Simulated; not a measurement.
Question: The mean radii <r> (bohr) of the occupied orbitals of an atom or ion are listed with their occupations. Method: scalar-relativistic Kohn-Sham, exchange-only LDA, spin-polarised, spherical densities, point nucleus; computed with a radial shooting solver on a logarithmic mesh with Libxc functionals.

| orbital | occ. | <r> |
|---|---|---|
| 1s up | 1 | 0.01278 |
| 1s down | 1 | 0.01278 |
| 2s up | 1 | 0.05364 |
| 2s down | 1 | 0.05364 |
| 2p up | 3 | 0.05064 |
| 2p down | 3 | 0.05064 |
| 3s up | 1 | 0.1375 |
| 3s down | 1 | 0.1375 |
| 3p up | 3 | 0.1423 |
| 3p down | 3 | 0.1422 |
| 3d up | 5 | 0.1293 |
| 3d down | 5 | 0.1293 |
| 4s up | 1 | 0.2790 |
| 4s down | 1 | 0.2791 |
| 4p up | 3 | 0.2952 |
| 4p down | 3 | 0.2953 |
| 4d up | 5 | 0.2942 |
| 4d down | 2 | 0.2943 |

Name the element and its charge. Open shells, if any, are filled with parallel spins first.

Answer: Z = 96, curium, charge +53: Cm53+ in [Kr] 4d7. The 1s radius gives Z: for a bare nucleus <r> = (2 gamma + 1)/(2Z) with gamma = sqrt(1 - (Z/c)^2), 0.01264 bohr for Z = 96, and screening makes it slightly larger (0.01278 here). The occupations add up to 43, and the charge is Z minus that.

Timing: the calculation behind this took 0.26 s (wall time) on one thread (processor not recorded).
